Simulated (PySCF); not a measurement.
Choosing a molecule for a target property.

Each SMILES stands for a single optimised conformer of the isolated species, non-relativistic unless stated; the electronic structure was computed with PySCF and density fitting.

Dipoles, sizes and rotational constants follow the conformer. The torsions of the flexible species, by atom-mapped SMILES:
- `[O:1]=[S:2](=[O:3])([Cl:4])[c:5]1[cH:6][cH:7][c:8]([F:9])[cH:10][cH:11]1`: O1–S2–C5–C6 159°
- `[CH2:1]=[CH:2][C:3](=[CH2:4])[C:5](=[CH2:6])[C:7]([F:8])([F:9])[F:10]`: C1–C2–C3–C4 162°, C2–C3–C5–C6 -45°, C3–C5–C7–F8 -36°
- `[CH3:1][c:2]1[s:3][n:4][n:5][c:6]1[Si:7]([CH3:8])([CH3:9])[CH3:10]`: N5–C6–Si7–C8 -135°
- `[CH2:1]=[CH:2][C@@H:3]([O:4][SiH3:5])[O:6][SiH2:7][C:8]#[N:9]`: C1–C2–C3–O4 117°, C2–C3–O4–Si5 -65°, C2–C3–O6–Si7 -103°, C3–O6–Si7–C8 54°
- `[CH2:1]=[CH:2]/[CH:3]=[CH:4]\[C:5](=[CH2:6])[C:7]([F:8])([F:9])[F:10]`: C1–C2–C3–C4 180°, C3–C4–C5–C6 179°, C4–C5–C7–F8 -60°
- `[F:1][CH:2]([F:3])[C@@:4]1([SiH3:5])[CH:6]=[CH:7][O:8][SiH2:9]1`: F1–C2–C4–Si5 -50°
- `[CH3:1][O:2][C:3](=[O:4])[c:5]1[cH:6][p:7][cH:8][p:9][c:10]1[CH:11]=[O:12]`: C1–O2–C3–O4 9°, O2–C3–C5–C6 -93°, P9–C10–C11–O12 179°

Task: Wanted: HOMO–LUMO gap below 5.7 eV (PBE0/pcSseg-1) and dipole moment below 2.3 D (PBE0/pcSseg-1), at GFN2-xTB geometries. Which candidate meets both?
A. `COC(=O)c1cpcpc1C=O`
B. `FC(F)[C@@]1([SiH3])C=CO[SiH2]1`
C. `Cc1snnc1[Si](C)(C)C`
D. `C=C/C=C\C(=C)C(F)(F)F`
E. `C=CC(=C)C(=C)C(F)(F)F`
F. `C=C[C@@H](O[SiH3])O[SiH2]C#N`
G. `O=S(=O)(Cl)c1ccc(F)cc1`

Result: D. Computed values:
```csv
species,HOMO–LUMO gap,dipole moment
COC(=O)c1cpcpc1C=O,4.60 eV,2.70 D
C=C/C=C\C(=C)C(F)(F)F,4.85 eV,2.17 D
C=CC(=C)C(=C)C(F)(F)F,5.60 eV,2.48 D
Cc1snnc1[Si](C)(C)C,5.81 eV,4.08 D
O=S(=O)(Cl)c1ccc(F)cc1,6.25 eV,3.70 D
FC(F)[C@@]1([SiH3])C=CO[SiH2]1,6.90 eV,1.34 D
C=C[C@@H](O[SiH3])O[SiH2]C#N,7.61 eV,3.37 D
```

Timing: 7 timed runs behind this (PBE0/pcSseg-1 NMR shielding; inputs of 15 to 22 atoms) took 43 s to 2.6 min of wall time each (median 75 s), on one thread of Arm Neoverse N1 (where recorded). Some hosts were shared with other jobs, which can slow a run.
